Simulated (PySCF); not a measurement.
An unknown is described by computed data only.

Formula: C5H14OSi2.

* Rotational structure: rotational constants A, B, C: 3.185, 0.713, 0.619 GHz [PBE0-D3(BJ)/def2-SVP]
* UV, strongest line: among the 10 lowest singlet transitions: S9 at 8.26 eV (150 nm, f = 0.082) [TDDFT CAM-B3LYP/def2-SVPD]
* Dipole: 0.96 D [CAM-B3LYP/def2-SVPD]
* 1H NMR: chemical shifts (computed TMS as zero) by class: 4.39 (2 H), 4.27 (1 H), 3.97 (3 H), 3.40 (2 H), 0.86 (2 H), 0.73 (2 H), -0.17 (2 H) ppm [GIAO KT2/pcSseg-1]
* NMR, other nuclei: isotropic shieldings of nuclei other than C and H, by class: 261 (1 O), 385 (1 Si), 435 (1 Si) ppm [GIAO KT2/pcSseg-1]
* Triplet: lowest triplet excitation (Tamm–Dancoff): 7.08 eV [TDA CAM-B3LYP/def2-SVPD]
* Valence photoelectron: vertical ionisation energy: 9.47 eV [ΔSCF CAM-B3LYP/def2-SVPD]
* 13C NMR: chemical shifts (computed TMS as zero) by class: 71.9 (2 C), 16.8 (2 C), -8.6 (1 C) ppm [GIAO KT2/pcSseg-1]

Gas-phase values; electronic properties from PySCF, density fitting. Levels stand in brackets. The structure is a single PBE0-D3(BJ)/def2-SVP conformer in the gas phase; no vibrational or solvent corrections. Each NMR value is the plain mean over a class of atoms that symmetry, rotation or inversion makes alike.

Task: Give a SMILES that accounts for the data.

Result: Numbering: `[SiH3:1][CH2:2][SiH:3]1[CH2:4][CH2:5][O:6][CH2:7][CH2:8]1`. Its formula, C5H14OSi2, gives 1 degree of unsaturation: 1 ring and 0 π bonds in the structure found. 5 carbons fall into 3 classes; from least to most shielded: ring sp3 carbon bound to oxygen [C5/C7] (71.9 ppm, 2 C), ring sp3 carbon bound to silicon [C4/C8] (16.8 ppm, 2 C, up to 2.2 ppm apart in this geometry), chain sp3 carbon bound to silicon [C2] (-8.6 ppm). Hydrogen classes from least to most shielded: 2 H on 2 like atoms (sp3 carbon bound to oxygen), C5/C7 (4.39 ppm), 1 H on an SiH silicon, Si3 (4.27 ppm), 3 H on an SiH3 silicon, Si1 (3.97 ppm), 2 H on 2 like atoms (sp3 carbon bound to oxygen), C5/C7 (3.40 ppm), 2 H on 2 like atoms (sp3 carbon bound to silicon), C4/C8 (0.86 ppm), 2 H on 2 like atoms (sp3 carbon bound to silicon), C4/C8 (0.73 ppm), 2 H on an sp3 carbon bound to silicon, C2 (-0.17 ppm). The other shieldings belong to: 261 ppm, cyclic ether oxygen [O6]; 385 ppm, SiH silicon [Si3]; 435 ppm, SiH3 silicon [Si1]. The first electron is taken from the HOMO, whose largest Löwdin shares are 0.48 on the cyclic ether oxygen, 0.10 on an sp3 carbon bound to silicon, 0.09 on an sp3 carbon bound to oxygen and 0.08 on an sp3 carbon bound to silicon. The optimised geometry has point group C1 and is an asymmetric top. Structure: `[SiH]1(CCOCC1)C[SiH3]`. Computed isomers that give other values at the same levels: `CCO[Si@@H](C)/C=C/[SiH3]` (13C chemical shifts (computed TMS as zero) by class: 151.5 (1 C), 139.0 (1 C), 63.7 (1 C), 20.5 (1 C), -6.3 (1 C) ppm); `C=CC[Si](C)(C)O[SiH3]` (13C chemical shifts (computed TMS as zero) by class: 132.7 (1 C), 114.1 (1 C), 30.6 (1 C), -0.2 (2 C) ppm); `C=C(C)[Si@@](O)([SiH3])CC` (13C chemical shifts (computed TMS as zero) by class: 147.1 (1 C), 123.7 (1 C), 24.3 (1 C), 15.8 (1 C), 10.4 (1 C) ppm). The assignments are read from this structure; whether some other isomer fits the data as well wasn't checked.

Wall time of the runs with 22 atoms in the input: KT2/pcSseg-1 NMR shielding (4 runs), 94 s to 2.3 min each; PBE0-D3(BJ)/def2-SVP geometry optimisation, 3.6 min; TDDFT CAM-B3LYP/def2-SVPD, 18 min. They ran on one thread of Arm Neoverse N1 or Intel Xeon at 2.5 GHz (where recorded). Each time covers all that its run computed. Some hosts were shared, so the times are rough.
